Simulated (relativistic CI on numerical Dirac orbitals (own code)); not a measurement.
Radial Dirac CI calculation of Cm V.

Command:

```sh
python run_levels.py task.json out
```

Input:

```
atom Cm  Z=96  charge=4  electrons=92
nucleus A=247  rms_radius_fm=5.8153
hamiltonian dirac-coulomb  breit=off  qed=on  c_scale=1
orbitals kli  potential=per-configuration
slater_scale 1
correlation none
mixing on
grid step=0.0125 r_max=51.9
scf mixing=0.2 start=green max_iterations=150 tolerance=1e-10 node_fill=0.05
configurations
  [Rn] 5f6
end
```

Output:

```
SCF 1: [Rn] 5f6
 iter      energy (Ha)   residual   last orbital (Ha)
    1    -31240.214822   3.84e+00     -4.38469
    2    -31285.818665   2.53e+00     -3.57402
    3    -31320.237480   5.24e-01     -2.39259
    4    -31320.961908   4.57e-01     -2.46192
    5    -31321.845075   7.33e-02     -2.49688
    6    -31321.855302   3.24e-02     -2.48565
    7    -31321.855107   5.95e-03     -2.46979
    8    -31321.857512   3.15e-03     -2.47626
    9    -31321.856836   6.72e-04     -2.47467
   10    -31321.857010   9.04e-05     -2.47529
   11    -31321.856982   2.37e-05     -2.47519
   12    -31321.856985   4.96e-06     -2.47521
   13    -31321.856986   5.26e-07     -2.47521
   14    -31321.856986   7.11e-08     -2.47521
   15    -31321.856986   1.02e-08     -2.47521
   16    -31321.856986   1.59e-08     -2.47521
   17    -31321.856986   1.60e-08     -2.47521
   18    -31321.856986   8.99e-09     -2.47521
   19    -31321.856986   2.59e-09     -2.47521
   20    -31321.856986   6.94e-10     -2.47521
   21    -31321.856986   9.72e-11     -2.47521
orbital energies (Ha): 5p3/2 -10.1520  5d3/2 -6.4047  5d5/2 -6.0070  6s -3.7331  6p1/2 -2.9526  6p3/2 -2.4752  5f5/2 -1.9825  5f7/2 -1.9277
configuration averages (Ha): Dirac-Coulomb, Breit, QED
  5f6                         -31321.856986    0.000000   31.227026
levels: no., configuration, term, J, E (cm-1), weight
   1 5f6                    7F   0                0.0  0.53
   2 5f6                    7F   1             2964.7  0.70
   3 5f6                    7F   2             6053.1  0.82
   4 5f6                    7F   3             8873.3  0.87
   5 5f6                    7F   4            11389.9  0.87
   6 5f6                    7F   5            13555.9  0.83
   7 5f6                    7F   6            15149.2  0.72
   8 5f6                    7F   0            16044.4  0.40
   9 5f6                    5D   1            21920.7  0.52
  10 5f6                    5L   6            25093.2  0.44
  11 5f6                    5D   2            27641.6  0.72
  12 5f6                    5G   2            29396.2  0.52
  13 5f6                    5L   7            30112.4  0.67
  14 5f6                    5G   3            30438.3  0.36
lowest total energy -31290.967157 Ha
end: converged
```

Against the reference input this run has: SCF tolerance 1e-10, Breit term off, SCF mixing 0.2. The reference run ends at -31246.995653 Ha with Breit and QED terms.

With so few configurations and no correlation, terms lie too far apart (by 10 to 50 % or more near neutrality), their order can be wrong, and levels of other configurations are missing.
